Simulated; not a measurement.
Starting geometry of a relaxation: [Si(O)H]+, start shape: linear.

```xyz
3

Si     0.0000     0.0000    -0.0562
O      0.0000     0.0000     1.4956
H      0.0000     0.0000    -1.4394
```
Charge +1, spin multiplicity 1.

Task: Where does a relaxation with frozen-core CCSD(T)/def2-TZVP, restricted take it?

Result: After 4 energy evaluations the energy has fallen by 0.174 eV and the intended bonds are there, in a shape that is linear. The end point (C∞v): minimum.

Final distances Si1–O2 1.501 Å, Si1–H3 1.482 Å; angles at Si1 180°.

The T1 diagnostic is 0.032, a warning sign for a single-reference method. Bonds are judged by distance (1.2 times the sum of covalent radii, 1.32 for bridging hydrogen, 1.5 where pieces are held stiffly; atoms across a flat four-ring of two O, N, S or halogen bridges, and doubly bridged s-block atoms, are not joined).
